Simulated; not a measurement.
The numbers below are computed, except where a source is named.
Fractional charge and spin in the 6p shell of nobelium: the spin-up occupation runs from 2 to 3 and the spin-down occupation from 2 to 3; the fullest corner is No2+, [Hg] 5f14 6p(up 3, down 3). Level of theory: scalar-relativistic Kohn-Sham, PBEsol, spin-polarised, spherical densities, point nucleus (a radial shooting solver on a logarithmic mesh with Libxc functionals). Energy (eV) minus the two flat planes that join the four corners (they meet along the diagonal where the two added fractions sum to one electron); zero is where a piecewise linear energy would lie.

down \ up,2,2.5,3
2,0.000,-1.666,0.000
2.5,-1.666,0.186,-1.581
3,0.000,-1.581,0.000

Corners above the fullest one (they belong to No3+ and the next ion): (up 3, down 2) 47.039 eV, (up 2, down 3) 47.039 eV, (up 2, down 2) 107.82 eV. With half an added electron in each spin the energy lies 0.186 eV from the planes, and with half an added electron in spin up alone -1.666 eV. The planes are only a guide here: the flat-plane condition holds for ground states with one frontier orbital, while this shell lies below other occupied shells, so the corners above the fullest one are inner-hole states and not the ground states of those ions.

Timing: 6 timed runs behind this took 0.5 to 0.53 s of wall time each (median 0.52 s), on one thread (processor not recorded).
